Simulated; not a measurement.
All-electron atom: Pu in [Rn] 5f6 7s2 (the NIST ground configuration).

Calculated with a radial shooting solver on a logarithmic mesh with Libxc functionals: scalar-relativistic Kohn-Sham, exchange-only B88, spin-polarised, spherical densities, finite nucleus; open shells are filled with parallel spins first (spin-orbit coupling, left out, can overturn this in heavy ions); Fermi nuclear charge, rms radius 5.8948 fm.

Energy parts (eV):
| part | energy |
|---|---|
| total | -803973.48 |
| kinetic | 952935.92 |
| electron-nucleus | -2042225.24 |
| Hartree | 298564.02 |
| exchange | -13248.17 |

Orbitals (lengths in bohr, moments of r in powers of bohr):
orbital	occ.	eigenvalue (eV)	<r^2>
1s down	1	-122182.8	0.0002464
1s up	1	-122182.8	0.0002464
2s up	1	-23034.74	0.003669
2s down	1	-23034.73	0.003669
2p up	3	-19006.06	0.003316
2p down	3	-19006.05	0.003316
3s up	1	-5854.353	0.02350
3s down	1	-5853.783	0.02350
3p up	3	-4741.263	0.02540
3p down	3	-4740.668	0.02539
3d up	5	-3803.516	0.02118
3d down	5	-3803.053	0.02118
4s up	1	-1507.764	0.1080
4s down	1	-1507.386	0.1080
4p up	3	-1144.239	0.1267
4p down	3	-1143.921	0.1267
4d up	5	-788.2477	0.1378
4d down	5	-787.8973	0.1378
4f up	7	-415.0013	0.1354
4f down	7	-414.4427	0.1353
5s up	1	-335.9543	0.4580
5s down	1	-333.9675	0.4556
5p up	3	-222.5607	0.5850
5p down	3	-219.9083	0.5811
5d up	5	-105.8573	0.8113
5d down	5	-102.5185	0.8051
6s up	1	-49.1594	2.236
6s down	1	-45.5219	2.280
6p up	3	-22.4402	3.537
6p down	3	-19.6052	3.714
7s up	1	-3.4674	19.31
7s down	1	-2.9310	22.40
5f up	6	-2.1319	2.605
6d up	0	-1.0132	17.02

The highest occupied level is 5f up at -2.132 eV. The spin density at the nucleus is 6.27 e/bohr^3 (1s 0.11, 2s -1.70, 3s -14.26, 4s 13.51, 5s -64.76, 6s 44.15, 7s 29.21). The electron density at the nucleus is 8.029e+06 e/bohr^3 (large components only). Summed over all electrons, <r^2> = 100.8 bohr^2, which gives a Langevin (diamagnetic) susceptibility term of -79.8 x 10^-6 cm^3/mol. The density falls to 0.001 e/bohr^3 at r = 5.25 bohr. For comparison, the ionisation energy in NIST's Atomic Spectra Database is 6.026 eV (measured). In exact Kohn-Sham theory the highest level is minus the ionisation energy, but local and semilocal functionals leave it too shallow, through self-interaction and a potential that decays too fast; potentials with the right tail come closer. Spin moment in Bohr magnetons: 6.

Cost: the run behind this took 0.38 s of wall time on one thread (processor not recorded).
